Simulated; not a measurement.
`N[C]1(F)[CH2][GeH2]1` + CH₄ → `C[C]1(F)[CH2][GeH2]1` + NH₃  (formal exchange of groups at a C–N bond)

Calculated with an electronic-structure code (gas phase, PBE0-D4/def2-TZVP geometries, no zero-point term in ΔE). CBS: MP2 limit from def2 TZ/QZ plus the TZ coupled-cluster correction, frozen cores. This one scheme is used for every species. Functionals use def2-TZVPP. B3LYP here is the variant with VWN-RPA as its local correlation; programs differ in this. For Ge outer-core shells are correlated without core-valence functions, which leaves a few kJ/mol of doubt a bond. Scalar relativity is left out up to krypton. Each species was taken in one conformer, which may not be the lowest.

`N[C]1(F)[CH2][GeH2]1`:

Cartesian coordinates in Å:
```
N 1.541 -0.316 0.363
C 0.193 -0.003 0.536
F -0.209 0.138 1.864
C -0.791 -0.805 -0.280
Ge -0.720 1.086 -0.807
H 2.159 0.389 0.737
H 1.779 -1.228 0.740
H -0.377 -1.565 -0.934
H -1.690 -1.100 0.250
H -1.909 1.940 -0.387
H 0.024 1.464 -2.081
```

CH₄:

Z-matrix (Å, degrees):
```
C
H 1 1.090
H 1 1.090 2 109.5
H 1 1.090 2 109.5 3 -120.0
H 1 1.090 2 109.5 3 120.0
```

`C[C]1(F)[CH2][GeH2]1`:

Cartesian coordinates in Å:
```
C -1.072 0.315 1.090
C -0.192 0.512 -0.102
F -0.411 1.746 -0.676
C -0.072 -0.605 -1.111
Ge 1.620 -0.237 -0.194
H -2.125 0.327 0.786
H -0.911 1.104 1.827
H -0.864 -0.646 1.565
H -0.636 -1.512 -0.920
H -0.101 -0.280 -2.146
H 2.079 -1.195 0.899
H 2.685 0.471 -1.019
```

NH₃:

Cartesian coordinates in Å:
```
N -0.238 0.097 -0.115
H 0.552 0.695 -0.324
H -0.306 0.036 0.893
H -0.008 -0.828 -0.455
```

```
             level  ΔE (kJ/mol)
          B3LYP-D4          6.6
SCS-MP2/def2-QZVPP         -2.2
```

What does CCSD(T)/CBS give? (Estimate.)

The calculation gave: -2.8 kJ/mol. The listed levels differ from it by 9.4, 0.6 kJ/mol.

Largest T1 diagnostic among the species: 0.012.

In def2-TZVPP, CCSD(T) changes the Hartree–Fock value by −4.7 kJ/mol (the triples alone add +0.3 kJ/mol) and MP2 changes it by −5.5 kJ/mol.

CCSD(T)/CBS has its own doubt, a few kJ/mol and more with outer-core shells, so smaller differences from it don't rank the levels.

Wall-clock times of runs on species here (4 to 12 atoms): PBE0-D4/def2-TZVPP single point (4 runs), 0.25 to 4 s each on 2 to 4 threads; B3LYP-D4/def2-TZVPP single point (4 runs), 0.4 to 6.5 s each on 2 to 4 threads; CCSD(T)/def2-QZVPP single point (2 runs), 4.8 to 10 s each on 2 threads; PBE0-D4/def2-TZVP relaxation (4 runs), 0.85 to 44 s each on 2 to 4 threads; MP2/def2-QZVPP single point (2 runs), 25 to 49 s each on 4 threads; CCSD(T)/def2-TZVPP single point (4 runs), 0.55 s to 6.5 min each on 2 to 4 threads. They ran on AMD EPYC 7R13 or Arm Neoverse V2 (where recorded). Some hosts were shared with other jobs. The program was a development build.
